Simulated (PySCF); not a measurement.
C3H9FSi2, SMILES C(/C([SiH3])=C\F)[SiH3].

Geometry optimised at B3LYP-D3(BJ)/def2-SVP. The structure was generated by enumeration; whether it is a known compound was not checked. Other conformers were not sampled.

Two levels are set side by side: PBE/def2-TZVP (PySCF) and ωB97X/def2-TZVP (PySCF). Same geometry, gas phase. Differences are taken from unrounded values.

```
quantity                     ωB97X    PBE  PBE minus ωB97X
---------------------------  -----  -----  ---------------
orbital gap (eV)             11.42   4.85            -6.57
highest occupied level (eV)  -9.51  -6.09             3.42
lowest empty level (eV)       1.91  -1.23            -3.15
dipole moment (D)             0.82   0.70            -0.12
mean polarisability (bohr³)   89.2   94.0              4.7
```

PBE's occupied levels lie high since its potential decays too fast outside the molecule; exact exchange lowers them and widens the gap. Loosely held outer electrons make PBE densities more polarisable. Differences between two approximate levels are no errors against the true value.

Rough cost on one machine, each run with all the roots and properties that it gave: ωB97X against PBE within a factor of 2.
